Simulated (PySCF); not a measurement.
Geometry (Å), atoms numbered from 1 in this order:
```xyz
8

Ag   -0.007    0.013   -2.862
N    -0.004    0.006   -0.778
C    -0.001    0.000    0.375
C     0.004   -0.008    1.822
H     0.266    0.991    2.200
H     0.741   -0.736    2.189
H    -0.992   -0.284    2.197
Cl   -0.008    0.020   -5.144
```

PySCF calculation with shielding tensors at PBE0/pcSseg-1 (def2-TZVP on Ag) (GIAO) and PBE0-D3(BJ)/def2-SVP geometry; rapidly exchanging positions averaged, no solvent, scalar relativity only through the core potential, single conformer.

Referencing at the same level of theory: 13C (σ = 184.41 ppm) and 1H (σ = 31.27 ppm) against TMS; 15N (σ = 265.67 ppm) vs NH3; HCl for 35Cl (σ = 943.27 ppm).

```csv
atoms,nucleus,count,δ (ppm)
H5/H6/H7,1H,3,2.17
N2,15N,1,231.6
C3,13C,1,?
C4,13C,1,?
Cl8,35Cl,1,-176
```

Complete the table.

## Answers


- C3: 119.6 ppm, carbon bonded to C, N
- C4: 1.2 ppm, carbon bonded to C, 3 H

Ag is described by an effective core potential, so it has no shielding of its own here; spin–orbit effects on the atoms bonded to it, which can be large, are absent, and the values of these neighbours are rough. Shifts are as computed, not scaled to solution data. Of 1211 compounds with measured shifts, 218 miss one by over three times the rms of a fit or turn the order of signals round; such compounds aren't used in these exercises. Experimental scales use liquid or dissolved standards, which lie at an offset from isolated NH3 (liquid NH3: subtract about 20 ppm). Unscaled 15N shifts of sp2 nitrogen come out 20 to 40 ppm too high even then.

Time and hardware: the PBE0/pcSseg-1 Ag:def2-TZVP NMR shielding run behind this (8 atoms in its input) took 7.2 s on one thread (processor not recorded).
